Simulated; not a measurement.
The radon ion Rn2+, configuration [Hg] 6p4.

Method: scalar-relativistic Kohn-Sham, LB94 model potential, spin-polarised, spherical densities, finite nucleus; open shells are filled with parallel spins first (spin-orbit coupling, left out, can overturn this in heavy ions); Fermi nuclear charge, rms radius 5.6915 fm; computed with a radial shooting solver on a logarithmic mesh with Libxc functionals.

Energy parts (eV):
kinetic: 736070.52
electron-nucleus: -1607859.37
Hartree: 242455.57
(The LB94 potential has no energy functional, so no total or exchange-correlation energy is given.)

Orbitals (lengths in bohr, moments of r in powers of bohr; r(max) is where P^2 peaks; r(90%) holds 90 % of the orbital's charge):
orbital  occ.  eigenvalue (eV)      <r>    r(max)  r(90%)       <r^4>
1s up       1        -98887.55  0.01502  0.009120  0.0276   2.768e-07
1s down     1        -98887.54  0.01502  0.009120  0.0276   2.768e-07
2s up       1        -18049.73  0.06316   0.05337  0.0984  0.00003908
2s down     1        -18049.70  0.06316   0.05337  0.0984  0.00003908
2p up       3        -15321.51  0.05789   0.04485  0.0946  0.00003350
2p down     3        -15321.47  0.05789   0.04485  0.0946  0.00003350
3s up       1        -4454.511   0.1629    0.1507   0.239    0.001389
3s down     1        -4454.473   0.1629    0.1507   0.239    0.001389
3p up       3        -3682.727   0.1657    0.1518   0.248    0.001584
3p down     3        -3682.690   0.1657    0.1518   0.248    0.001584
3d up       5        -2940.399   0.1503    0.1238   0.233    0.001216
3d down     5        -2940.367   0.1503    0.1238   0.233    0.001216
4s up       1        -1082.439   0.3570    0.3376   0.511     0.02960
4s down     1        -1082.393   0.3570    0.3376   0.511     0.02961
4p up       3        -830.7179   0.3819    0.3580   0.552     0.04007
4p down     3        -830.6834   0.3819    0.3580   0.552     0.04007
4d up       5        -552.7779   0.3986    0.3627   0.591     0.05195
4d down     5        -552.7526   0.3986    0.3627   0.591     0.05195
4f up       7        -249.5970   0.4057    0.3206   0.635     0.07026
4f down     7        -249.5699   0.4057    0.3206   0.635     0.07026
5s up       1        -230.0916   0.7652    0.7163    1.09      0.6102
5s down     1        -229.9979   0.7655    0.7162    1.09      0.6119
5p up       3        -155.6057   0.8672    0.7984    1.24       1.039
5p down     3        -155.5740   0.8682    0.7986    1.24       1.045
5d up       5         -73.5050    1.066    0.9336    1.57       2.642
5d down     5         -73.6765    1.068    0.9352    1.57       2.655
6s up       1         -46.9331    1.784     1.605    2.56       18.50
6s down     1         -47.2350    1.768     1.599    2.53       17.76
6p up       3         -30.8687    2.228     1.967    3.22       46.18
6p down     1         -30.7551    2.198     1.943    3.18       43.89

The highest occupied level is 6p down at -30.755 eV. The density falls to 0.001 e/bohr^3 at r = 3.98 bohr. Summed over all electrons, <r^2> = 55.00 bohr^2, which gives a Langevin (diamagnetic) susceptibility term of -43.6 x 10^-6 cm^3/mol. The electron density at the nucleus is 4.098e+06 e/bohr^3 (large components only). Spin moment in Bohr magnetons: 2. For comparison, the ionisation energy in NIST's Atomic Spectra Database is 29 eV (semi-empirical). In exact Kohn-Sham theory the highest level is minus the ionisation energy, but local and semilocal functionals leave it too shallow, through self-interaction and a potential that decays too fast; potentials with the right tail come closer. The spin density at the nucleus is -12.81 e/bohr^3 (1s -1.08, 2s 1.03, 3s 0.71, 4s 0.89, 5s 0.49, 6s -14.85).

Time and hardware: the run behind this needed 0.45 s of wall time on one thread (processor not recorded).
